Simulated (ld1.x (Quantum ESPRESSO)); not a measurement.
## LDA (PZ) PAW dataset for praseodymium, scalar-relativistic all-electron reference.

Input for ld1.x (Quantum ESPRESSO) 7.5:

```
&input
   title='Pr', zed=59., rel=1, dft='PZ', iswitch=3,
   config='[Xe] 4f3 5d0 6s2 6p0',
   nld=4, rlderiv=3.95, eminld=-5.0, emaxld=5.0, deld=0.02
 /
 &inputp
   pseudotype=3, lpaw=.true., tm=.true., lloc=-1, rcloc=1.85,
   nlcc=.true., rcore=1.20,
   which_augfun='PSQ', rmatch_augfun_nc=.true.,
   file_pseudopw='Pr.UPF', file_wfcaegen='ae.wfc', file_wfcncgen='nc.wfc', file_beta='beta', file_chi='chi', file_wfcusgen='us.wfc'
 /
8
5S  1  0   2.00   0.00  2.35  2.65  0.0
6S  2  0   2.00   0.00  2.35  2.65  0.0
5P  2  1   6.00   0.00  2.35  2.65  0.0
6P  3  1   0.00   0.00  2.35  2.65  0.0
5D  3  2   0.00   0.00  3.05  3.65  0.0
5D  3  2   0.00   0.15  3.05  3.65  0.0
4F  4  3   3.00   0.00  1.25  1.70  0.0
4F  4  3   0.00   2.90  1.25  1.70  0.0
 &test
   configts(1)='4f3 5s2 5p6 5d0 6s2 6p0'
 /
```

Command:

```bash
ld1.x < Pr.in > Pr.out
```

Resulting log (shortened: banner, matrices, multipoles, cross overlaps and the repeated all-electron block are left out):

```
Program LD1 v.7.5
     --------------------------- All-electron run ----------------------------

     Pr
     scalar relativistic calculation

     atomic number is 59.00
     dft =PZ   lsd =0 sic =0 latt =0  beta=0.20 tr2=1.0E-14
     Exchange-correlation= PZ
                           (   1   1   0   0   0   0   0)
     mesh =1255 r(mesh) =  99.23220 a.u. xmin = -7.00 dx = 0.01250
     1 Ry =  13.60569312 eV, c = 137.03599908

     n l     nl                  e(Ry)          e(Ha)          e(eV)
     1 0     1S 1( 2.00)     -3070.4218     -1535.2109    -41775.2167
     2 0     2S 1( 2.00)      -494.0319      -247.0160     -6721.6471
     2 1     2P 1( 6.00)      -442.2575      -221.1288     -6017.2202
     3 0     3S 1( 2.00)      -106.5447       -53.2723     -1449.6140
     3 1     3P 1( 6.00)       -90.1455       -45.0727     -1226.4918
     4 0     4S 1( 2.00)       -21.1450       -10.5725      -287.6920
     4 1     4P 1( 6.00)       -15.7831        -7.8915      -214.7400
     3 2     3D 1(10.00)       -67.0653       -33.5326      -912.4698
     5 0     5S 1( 2.00)        -2.8760        -1.4380       -39.1295
     5 1     5P 1( 6.00)        -1.5828        -0.7914       -21.5354
     4 2     4D 1(10.00)        -8.1142        -4.0571      -110.3999
     4 3     4F 1( 3.00)        -0.1052        -0.0526        -1.4307
     5 2     5D 1( 0.00)        -0.1586        -0.0793        -2.1577
     6 0     6S 1( 2.00)        -0.2642        -0.1321        -3.5950
     6 1     6P 1( 0.00)        -0.0948        -0.0474        -1.2904

     final scf error:  6.2E-15 reached in  33 iterations

     Etot =  -18461.211843 Ry,   -9230.605921 Ha, -251177.583011 eV

     Ekin =   19603.464510 Ry,    9801.732255 Ha,  266718.722269 eV
     Encl =  -44803.162785 Ry,  -22401.581392 Ha, -609578.083792 eV
     Eh   =    7156.487296 Ry,    3578.243648 Ha,   97368.969986 eV
     Exc  =    -418.000863 Ry,    -209.000432 Ha,   -5687.191474 eV

     normalization and overlap integrals

     s(1S/1S) =  1.000000  <r> =   0.0241  <r2> =    0.0008  r(max) =   0.0153
     s(2S/2S) =  1.000000  <r> =   0.1031  <r2> =    0.0126  r(max) =   0.0872
     s(2P/2P) =  1.000000  <r> =   0.0906  <r2> =    0.0100  r(max) =   0.0705
     s(3S/3S) =  1.000000  <r> =   0.2727  <r2> =    0.0850  r(max) =   0.2491
     s(3P/3P) =  1.000000  <r> =   0.2707  <r2> =    0.0849  r(max) =   0.2429
     s(4S/4S) =  1.000000  <r> =   0.6228  <r2> =    0.4378  r(max) =   0.5755
     s(4P/4P) =  1.000000  <r> =   0.6598  <r2> =    0.4953  r(max) =   0.6050
     s(3D/3D) =  1.000000  <r> =   0.2476  <r2> =    0.0722  r(max) =   0.2014
     s(5S/5S) =  1.000000  <r> =   1.5058  <r2> =    2.5525  r(max) =   1.3464
     s(5P/5P) =  1.000000  <r> =   1.7690  <r2> =    3.5612  r(max) =   1.5257
     s(4D/4D) =  1.000000  <r> =   0.7277  <r2> =    0.6149  r(max) =   0.6360
     s(4F/4F) =  1.000001  <r> =   1.2059  <r2> =    2.1373  r(max) =   0.6942
     s(5D/5D) =  1.000000  <r> =   3.2949  <r2> =   13.3896  r(max) =   2.3047
     s(6S/6S) =  1.000000  <r> =   4.4362  <r2> =   22.3218  r(max) =   3.7999
     s(6P/6P) =  1.000000  <r> =   6.0808  <r2> =   42.2974  r(max) =   5.1293

     ------------------------ End of All-electron run ------------------------

     --------------------- Generating PAW atomic setup --------------------

      Generating local potential from pseudized AE potential:
      Matching radius rcloc =   1.8500

      Local pseudo, rcloc= 1.864 Estimated cut-off energy=     7.16 Ry

      Computing core charge for nlcc:

       r > 1.20 : true rho core
       r < 1.20 : rho core = a sin(br)/r    a=   8.67  b=   2.29

      Integrated core pseudo-charge :   5.59
      Wfc-us  5S rcutus= 2.644  Estimated cut-off energy=     8.07 Ry
      Wfc-us  6S rcutus= 2.644  Estimated cut-off energy=    16.43 Ry
      Wfc-us  5P rcutus= 2.644  Estimated cut-off energy=    12.09 Ry
      Wfc-us  6P rcutus= 2.644  Estimated cut-off energy=    21.97 Ry
      Wfc-us  5D rcutus= 3.660  Estimated cut-off energy=     8.58 Ry
      Wfc-us  5D rcutus= 3.660  Estimated cut-off energy=    10.98 Ry
      Wfc-us  4F rcutus= 1.686  Estimated cut-off energy=    55.59 Ry
      Wfc-us  4F rcutus= 1.686  Estimated cut-off energy=    49.00 Ry

     Required augmentation: PSQ   radius:    3.650000

     Q pseudized with Bessel functions
     Expected ecutrho=     350.2956 due to l1=  3   l2=  3

     Estimated PAW energy = -494.381987 Ryd

     ------------------- End of pseudopotential generation -------------------

     Computing logarithmic derivative in   3.96986
     Computing logarithmic derivative in   3.96986
     Computing the partial wave expansion
     R is outside the sphere for l=    0 j= 0.00
     R is outside the sphere for l=    0 j= 0.00
     R is outside the sphere for l=    1 j= 0.00
     R is outside the sphere for l=    1 j= 0.00
     R is outside the sphere for l=    2 j= 0.00
     R is outside the sphere for l=    2 j= 0.00
     R is outside the sphere for l=    3 j= 0.00
     R is outside the sphere for l=    3 j= 0.00

     ---------------------- Testing the pseudopotential ----------------------

     Pr
     scalar relativistic calculation

     atomic number is 59.00   valence charge is 13.00
     dft = SLA  PZ   NOGX NOGC   lsd =0 sic =0 latt =0  beta=0.20 tr2=1.0E-14
     mesh =1255 r(mesh) =  99.23220 xmin = -7.00 dx = 0.01250

     n l     nl             e AE (Ry)        e PS (Ry)    De AE-PS (Ry)
     4 3     4F   1( 3.00)       -0.10515       -0.10523        0.00008
     1 0     5S   1( 2.00)       -2.87597       -2.87603        0.00006
     2 1     5P   1( 6.00)       -1.58282       -1.58288        0.00006
     3 2     5D   1( 0.00)       -0.15859       -0.15862        0.00004
     2 0     6S   1( 2.00)       -0.26422       -0.26425        0.00003
     3 1     6P   1( 0.00)       -0.09484       -0.09487        0.00003

     eps = 9.3E-16  iter =  8

     Etot =  -18461.211843 Ry,   -9230.605921 Ha, -251177.583011 eV
     Etotps =  -494.381989 Ry,    -247.190995 Ha,   -6726.409634 eV

     Ekin =     182.745922 Ry,      91.372961 Ha,    2486.384936 eV
     Encl =    -341.212899 Ry,    -170.606450 Ha,   -4642.437994 eV
     Ehrt =      82.085737 Ry,      41.042869 Ha,    1116.833352 eV
     Ecxc =    -418.000750 Ry,    -209.000375 Ha,   -5687.189929 eV
     (Ecc =      -7.794826 Ry,      -3.897413 Ha,    -106.054009 eV)

     ---------------------- End of pseudopotential test ----------------------
```

Note: ghost state, extra bound levels that the all-electron valence spectrum of the same l lacks: d at -14.1 eV (p not tested). A true bound ghost makes a file unfit for plane-wave use. Its overlap operator is not positive definite in a basis up to 400 Ry (lowest eigenvalue p -0.05), so the file is unfit for use: the generalised eigenproblem breaks down once the basis is large enough, and its test numbers describe a broken file.

Generation and configuration tests took about 4.3 s on one core of a shared server CPU.

Transferability test of the new file with ld1.x, input:

```
&input
   title='Pr', zed=59., rel=1, dft='PZ', iswitch=2,
   config='[Xe] 4f3 5d0 6s2 6p0'
 /
 &test
   file_pseudo='Pr.UPF', nconf=10,
   configts(1)='4f3 5s2 5p6 5d0 6s2 6p0',
   configts(2)='4f3 5s2 5p6 5d0 6s1 6p0',
   configts(3)='4f3 5s2 5p6 5d0 6s0 6p0',
   configts(4)='4f2 5s2 5p6 5d0 6s0 6p0',
   configts(5)='4f3 5s2 5p6 5d0 6s0 6p1',
   configts(6)='4f3 5s2 5p6 5d1 6s1 6p0',
   configts(7)='4f3 5s2 5p6 5d0 6s1.5 6p0',
   configts(8)='4f2 5s2 5p6 5d1 6s1 6p0',
   configts(9)='4f3 5s2 5p6 5d0 6s2 6p0', lsdts(9)=1,
   configts(10)='4f3 5s2 5p6 5d0 6s1 6p0', lsdts(10)=1
 /
```

```bash
ld1.x < Pr.test.in > Pr.test.out
```

Pseudopotential blocks of its output, shortened (energy terms left out; the distinct warnings before each block abridged to one line each):

```
     ---------------------- Testing the pseudopotential ----------------------

     n l     nl             e AE (Ry)        e PS (Ry)    De AE-PS (Ry)
     4 3     4F   1( 3.00)       -0.10515       -0.10523        0.00008
     1 0     5S   1( 2.00)       -2.87597       -2.87603        0.00006
     2 1     5P   1( 6.00)       -1.58282       -1.58288        0.00006
     3 2     5D   1( 0.00)       -0.15859       -0.15862        0.00004
     2 0     6S   1( 2.00)       -0.26422       -0.26425        0.00003
     3 1     6P   1( 0.00)       -0.09484       -0.09487        0.00003

     eps = 9.9E-16  iter =  8

     Etot =  -18461.211843 Ry,   -9230.605921 Ha, -251177.583011 eV
     Etotps =  -494.381989 Ry,    -247.190995 Ha,   -6726.409634 eV

     ---------------------- End of pseudopotential test ----------------------

          ---------------------- Testing the pseudopotential ----------------------

     n l     nl             e AE (Ry)        e PS (Ry)    De AE-PS (Ry)
     4 3     4F   1( 3.00)       -0.53609       -0.53566       -0.00044
     1 0     5S   1( 2.00)       -3.31256       -3.31275        0.00019
     2 1     5P   1( 6.00)       -2.01791       -2.01813        0.00022
     3 2     5D   1( 0.00)       -0.55530       -0.55540        0.00010
     2 0     6S   1( 1.00)       -0.61256       -0.61257        0.00002
     3 1     6P   1( 0.00)       -0.39242       -0.39247        0.00005

     eps = 9.9E-15  iter = 14

     Etot =  -18460.777139 Ry,   -9230.388570 Ha, -251171.668567 eV
     Etotps =  -493.947094 Ry,    -246.973547 Ha,   -6720.492584 eV
     dEtot_ae =       0.434704 Ry
     dEtot_ps =       0.434895 Ry,   Delta E=      -0.000192 Ry

     ---------------------- End of pseudopotential test ----------------------

          ---------------------- Testing the pseudopotential ----------------------

     n l     nl             e AE (Ry)        e PS (Ry)    De AE-PS (Ry)
     4 3     4F   1( 3.00)       -1.03775       -1.03608       -0.00167
     1 0     5S   1( 2.00)       -3.82060       -3.82080        0.00020
     2 1     5P   1( 6.00)       -2.52130       -2.52163        0.00034
     3 2     5D   1( 0.00)       -1.00271       -1.00288        0.00018
     2 0     6S   1( 0.00)       -0.97070       -0.97076        0.00006
     3 1     6P   1( 0.00)       -0.69098       -0.69120        0.00021

     eps = 2.5E-15  iter = 15

     Etot =  -18459.981330 Ry,   -9229.990665 Ha, -251160.841039 eV
     Etotps =  -493.151032 Ry,    -246.575516 Ha,   -6709.661606 eV
     dEtot_ae =       1.230512 Ry
     dEtot_ps =       1.230957 Ry,   Delta E=      -0.000445 Ry

     ---------------------- End of pseudopotential test ----------------------

          Warning: n=1, l=0 expected 0 nodes, found 1
     Warning: n=2, l=1 expected 0 nodes, found 1
     Warning: n=4, l=3 expected 0 nodes, found 1
     ---------------------- Testing the pseudopotential ----------------------

     n l     nl             e AE (Ry)        e PS (Ry)    De AE-PS (Ry)
     4 3     4F   1( 2.00)       -2.21399       -2.18942       -0.02457  !
     1 0     5S   1( 2.00)       -4.83743       -4.82902       -0.00842  !
     2 1     5P   1( 6.00)       -3.46865       -3.46535       -0.00329
     3 2     5D   1( 0.00)       -1.76873       -1.76265       -0.00608  !
     2 0     6S   1( 0.00)       -1.54521       -1.54121       -0.00400
     3 1     6P   1( 0.00)       -1.18767       -1.19119        0.00352

     eps = 3.3E-15  iter = 26

     Etot =  -18458.372598 Ry,   -9229.186299 Ha, -251138.953124 eV
     Etotps =  -491.553234 Ry,    -245.776617 Ha,   -6687.922453 eV
     dEtot_ae =       2.839244 Ry
     dEtot_ps =       2.828756 Ry,   Delta E=       0.010489 Ry

     ---------------------- End of pseudopotential test ----------------------

          ---------------------- Testing the pseudopotential ----------------------

     n l     nl             e AE (Ry)        e PS (Ry)    De AE-PS (Ry)
     4 3     4F   1( 3.00)       -0.61628       -0.61408       -0.00220
     1 0     5S   1( 2.00)       -3.39543       -3.39549        0.00006
     2 1     5P   1( 6.00)       -2.09874       -2.09904        0.00030
     3 2     5D   1( 0.00)       -0.61806       -0.61815        0.00009
     2 0     6S   1( 0.00)       -0.65803       -0.65814        0.00011
     3 1     6P   1( 1.00)       -0.43549       -0.43559        0.00010

     eps = 1.6E-15  iter = 16

     Etot =  -18460.556316 Ry,   -9230.278158 Ha, -251168.664112 eV
     Etotps =  -493.726336 Ry,    -246.863168 Ha,   -6717.489019 eV
     dEtot_ae =       0.655527 Ry
     dEtot_ps =       0.655653 Ry,   Delta E=      -0.000126 Ry

     ---------------------- End of pseudopotential test ----------------------

          ---------------------- Testing the pseudopotential ----------------------

     n l     nl             e AE (Ry)        e PS (Ry)    De AE-PS (Ry)
     4 3     4F   1( 3.00)       -0.02715       -0.02770        0.00055
     1 0     5S   1( 2.00)       -2.78968       -2.79027        0.00059
     2 1     5P   1( 6.00)       -1.50104       -1.50179        0.00076
     3 2     5D   1( 1.00)       -0.11006       -0.11033        0.00028
     2 0     6S   1( 1.00)       -0.23503       -0.23517        0.00015
     3 1     6P   1( 0.00)       -0.08075       -0.08097        0.00022

     eps = 1.8E-15  iter = 21

     Etot =  -18461.095761 Ry,   -9230.547880 Ha, -251176.003636 eV
     Etotps =  -494.265961 Ry,    -247.132980 Ha,   -6724.830981 eV
     dEtot_ae =       0.116082 Ry
     dEtot_ps =       0.116029 Ry,   Delta E=       0.000053 Ry

     ---------------------- End of pseudopotential test ----------------------

          ---------------------- Testing the pseudopotential ----------------------

     n l     nl             e AE (Ry)        e PS (Ry)    De AE-PS (Ry)
     4 3     4F   1( 3.00)       -0.31022       -0.31010       -0.00013
     1 0     5S   1( 2.00)       -3.08385       -3.08395        0.00010
     2 1     5P   1( 6.00)       -1.79030       -1.79039        0.00009
     3 2     5D   1( 0.00)       -0.34843       -0.34846        0.00004
     2 0     6S   1( 1.50)       -0.43312       -0.43313        0.00001
     3 1     6P   1( 0.00)       -0.23790       -0.23791        0.00001

     eps = 9.8E-15  iter = 10

     Etot =  -18461.038107 Ry,   -9230.519053 Ha, -251175.219211 eV
     Etotps =  -494.208175 Ry,    -247.104088 Ha,   -6724.044770 eV
     dEtot_ae =       0.173736 Ry
     dEtot_ps =       0.173814 Ry,   Delta E=      -0.000078 Ry

     ---------------------- End of pseudopotential test ----------------------
```

The test run then stopped with an error in new_paw_hamiltonian: “negative rho”.
